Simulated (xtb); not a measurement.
C2H6AlF (SMILES [CH3][Al]([CH3])[F]), singlet, geometry from GFN2-xTB (such geometries of metal compounds can be far from the true shape).

Here is a job for xtb.
```
$ xtb mol.xyz --gfn 2 --alpb benzene --json

# file mol.xyz
10

Al    -0.01873622     0.01128456    -0.01949987
C      1.82868265    -0.13941676    -0.74158589
H      2.23712794    -1.14909666    -0.65766910
H      2.53495403     0.51967783    -0.23045799
H      1.84292245     0.13399660    -1.80155726
C     -0.74425394    -0.52313267     1.75297945
H     -1.55785866    -1.24709688     1.64474875
H     -1.17283915     0.33536843     2.27920618
H      0.00348516    -0.96852525     2.41114294
F     -1.12786591     0.68936370    -1.05114186
```

What HOMO-LUMO gap does GFN2-xTB with ALPB(benzene) (xtb) give?

4.26 eV

Predict the partial charges in atom order from GFN2-xTB with ALPB(benzene).

Al1 0.35, C2 -0.22, H3 0.06, H4 0.06, H5 0.07, C6 -0.22, H7 0.07, H8 0.07, H9 0.06, F10 -0.30
